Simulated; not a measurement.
Hs+, configuration [Rn] 5f14 6d5 7s2.

All-electron calculation, Dirac Kohn-Sham, BLYP, spin-unpolarised, spherical densities, finite nucleus; open shells are shared between the two j in proportion to 2j + 1; Fermi nuclear charge, rms radius 5.97 fm (estimated from 0.836 A^(1/3) + 0.57 fm). Program: a radial shooting solver on a logarithmic mesh with Libxc functionals.

Energy parts (eV):
| part | energy |
|---|---|
| total | -1166349.45 |
| kinetic | 1601377.35 |
| electron-nucleus | -3170229.53 |
| Hartree | 420301.70 |
| exchange-correlation | -17798.97 |

Orbitals (lengths in bohr, moments of r in powers of bohr; <r^-3> diverges for s and p1/2; r(90%) holds 90 % of the orbital's charge):
orbital  occ.  eigenvalue (eV)  <r^-3>  r(90%)  small-component weight
1s1/2       2        -173495.1       -  0.0199                1.88e-01
2s1/2       2        -34634.92       -  0.0695                4.59e-02
2p1/2       2        -33687.53       -  0.0589                4.64e-02
2p3/2       4        -24853.72   64360  0.0759                3.60e-02
3s1/2       2        -9183.394       -   0.169                1.61e-02
3p1/2       2        -8725.071       -   0.161                1.61e-02
3p3/2       4        -6607.450   17180   0.192                1.30e-02
3d3/2       4        -5887.629    3105   0.171                1.29e-02
3d5/2       6        -5509.263    2133   0.179                1.22e-02
4s1/2       2        -2568.144       -   0.351                6.19e-03
4p1/2       2        -2346.868       -   0.349                6.11e-03
4p3/2       4        -1752.692    4944   0.407                4.91e-03
4d3/2       4        -1406.679   867.8   0.405                4.69e-03
4d5/2       6        -1307.059   575.7   0.420                4.43e-03
4f5/2       6        -851.8512   154.5   0.405                4.08e-03
4f7/2       8        -823.0097   140.9   0.412                3.97e-03
5s1/2       2        -643.0817       -   0.687                2.28e-03
5p1/2       2        -546.4914       -   0.707                2.18e-03
5p3/2       4        -381.6816    1362   0.826                1.70e-03
5d3/2       4        -240.7329   212.3   0.899                1.46e-03
5d5/2       6        -216.9529   137.7   0.938                1.36e-03
6s1/2       2        -113.5214       -    1.45                6.24e-04
6p1/2       2         -81.0189       -    1.59                5.32e-04
5f5/2       6         -54.5029   25.07    1.21                9.12e-04
6p3/2       4         -50.4018   234.3    1.95                3.57e-04
5f7/2       8         -50.0093   22.33    1.25                8.73e-04
7s1/2       2         -15.5747       -    3.79                9.34e-05
6d3/2       2         -15.3061   20.02    2.86                1.81e-04
6d5/2       3         -13.1731   11.92    3.09                1.56e-04

The highest occupied level is 6d5/2 at -13.173 eV. For comparison, the ionisation energy in NIST's Atomic Spectra Database is 18.2 eV (semi-empirical). In exact Kohn-Sham theory the highest level is minus the ionisation energy, but local and semilocal functionals leave it too shallow, through self-interaction and a potential that decays too fast; potentials with the right tail come closer. Summed over all electrons, <r^2> = 72.33 bohr^2, which gives a Langevin (diamagnetic) susceptibility term of -57.3 x 10^-6 cm^3/mol. The electron density at the nucleus is 2.461e+07 e/bohr^3.

Beside tabulated values, note that spin-unpolarised runs miss the spin-polarisation part of the exchange energy of open shells.

Cost: the run behind this needed 0.27 s (wall time) on one thread (processor not recorded).
